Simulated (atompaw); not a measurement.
## tungsten (W) PAW (atompaw): all-electron and pseudo phase curves

tungsten (W), PAW, made with atompaw 4.2.0.5 (PBEsol, scalar-relativistic). Core [Kr] 4d10 4f14 5s2, reference 5p6 5d4 6s2 6p0. Waves: 6s (bound): rc 2.65 bohr; 6s channel at 2.6 Ry: rc 2.50 bohr; 5p (bound): rc 1.80 bohr; 6p (bound, empty): rc 2.65 bohr; 5d (bound): rc 2.65 bohr; 5d channel at 2.6 Ry: rc 2.65 bohr. Local part: vpsmatchnc scheme with l = 3 at 0 Ry, radius 2.20 bohr. Core correction: smooth core density matched at 2.45 bohr. Augmentation charge: sinc compensation charge, radius 2.25 bohr; PAW radius 2.65 bohr; waves and projectors: custom polynom2 7 10 vanderbiltortho.

The phase is arctan(r·u′/u) with u = r·R(r), unwrapped; energies in Ry, scanned from -5 to 5 Ry. A pole is an energy at which the radial function vanishes at the test radius. The pseudo phase is shifted by a multiple of π to meet the all-electron one at the reference energy, and phase errors are pseudo minus all-electron; the curves can meet again beyond the range given. Levels narrower than the energy grid can be missing from the lists of poles.

```
channel  radius (bohr)  reference energy (Ry)  poles, all-electron  poles, pseudo  unbroken range about the reference energy with phases within 0.05 rad  phase error 1 Ry above the reference energy (rad)
      s           2.66                  -0.42                 2.04     2.03, 3.14                                                              below 3.1                                             -0.001
      p           2.66                  -0.10          -3.10, 3.69    -3.10, 1.52                                                              below 0.4                                             -0.273
      d           2.66                  -0.33                 0.25     0.25, 4.90                                                              below 4.2                                             -0.001
```

Note: ghost state, extra bound levels that the all-electron valence spectrum of the same l lacks: s at -465.9 eV. A true bound ghost makes a file unfit for plane-wave use.

Phases in the s channel:

```json
{"E (Ry)": "-5.00", "all-electron": "1.389", "pseudo": "1.382"}
{"E (Ry)": "-4.76", "all-electron": "1.381", "pseudo": "1.376"}
{"E (Ry)": "-4.52", "all-electron": "1.374", "pseudo": "1.369"}
{"E (Ry)": "-4.28", "all-electron": "1.366", "pseudo": "1.362"}
{"E (Ry)": "-4.04", "all-electron": "1.357", "pseudo": "1.353"}
{"E (Ry)": "-3.80", "all-electron": "1.348", "pseudo": "1.344"}
{"E (Ry)": "-3.56", "all-electron": "1.337", "pseudo": "1.334"}
{"E (Ry)": "-3.32", "all-electron": "1.325", "pseudo": "1.322"}
{"E (Ry)": "-3.08", "all-electron": "1.311", "pseudo": "1.308"}
{"E (Ry)": "-2.84", "all-electron": "1.295", "pseudo": "1.292"}
{"E (Ry)": "-2.60", "all-electron": "1.275", "pseudo": "1.273"}
{"E (Ry)": "-2.36", "all-electron": "1.252", "pseudo": "1.249"}
{"E (Ry)": "-2.12", "all-electron": "1.222", "pseudo": "1.220"}
{"E (Ry)": "-1.88", "all-electron": "1.185", "pseudo": "1.183"}
{"E (Ry)": "-1.64", "all-electron": "1.135", "pseudo": "1.133"}
{"E (Ry)": "-1.40", "all-electron": "1.065", "pseudo": "1.063"}
{"E (Ry)": "-1.16", "all-electron": "0.961", "pseudo": "0.960"}
{"E (Ry)": "-0.92", "all-electron": "0.795", "pseudo": "0.794"}
{"E (Ry)": "-0.68", "all-electron": "0.509", "pseudo": "0.509"}
{"E (Ry)": "-0.44", "all-electron": "0.034", "pseudo": "0.034"}
{"E (Ry)": "-0.20", "all-electron": "-0.520", "pseudo": "-0.520"}
{"E (Ry)": "0.04", "all-electron": "-0.911", "pseudo": "-0.912"}
{"E (Ry)": "0.28", "all-electron": "-1.138", "pseudo": "-1.139"}
{"E (Ry)": "0.52", "all-electron": "-1.274", "pseudo": "-1.275"}
{"E (Ry)": "0.76", "all-electron": "-1.362", "pseudo": "-1.363"}
{"E (Ry)": "1.00", "all-electron": "-1.424", "pseudo": "-1.425"}
{"E (Ry)": "1.24", "all-electron": "-1.471", "pseudo": "-1.472"}
{"E (Ry)": "1.48", "all-electron": "-1.507", "pseudo": "-1.508"}
{"E (Ry)": "1.72", "all-electron": "-1.538", "pseudo": "-1.538"}
{"E (Ry)": "1.96", "all-electron": "-1.563", "pseudo": "-1.564"}
{"E (Ry)": "2.20", "all-electron": "-1.586", "pseudo": "-1.586"}
{"E (Ry)": "2.44", "all-electron": "-1.607", "pseudo": "-1.607"}
{"E (Ry)": "2.68", "all-electron": "-1.626", "pseudo": "-1.626"}
{"E (Ry)": "2.92", "all-electron": "-1.645", "pseudo": "-1.646"}
{"E (Ry)": "3.16", "all-electron": "-1.664", "pseudo": "-4.768"}
{"E (Ry)": "3.40", "all-electron": "-1.684", "pseudo": "-4.818"}
{"E (Ry)": "3.64", "all-electron": "-1.705", "pseudo": "-4.839"}
{"E (Ry)": "3.88", "all-electron": "-1.728", "pseudo": "-4.860"}
{"E (Ry)": "4.12", "all-electron": "-1.754", "pseudo": "-4.883"}
{"E (Ry)": "4.36", "all-electron": "-1.784", "pseudo": "-4.909"}
{"E (Ry)": "4.60", "all-electron": "-1.821", "pseudo": "-4.940"}
{"E (Ry)": "4.84", "all-electron": "-1.869", "pseudo": "-4.978"}
```

Timing: the atompaw run behind this took 9.8 s of wall time on one thread (processor not recorded).
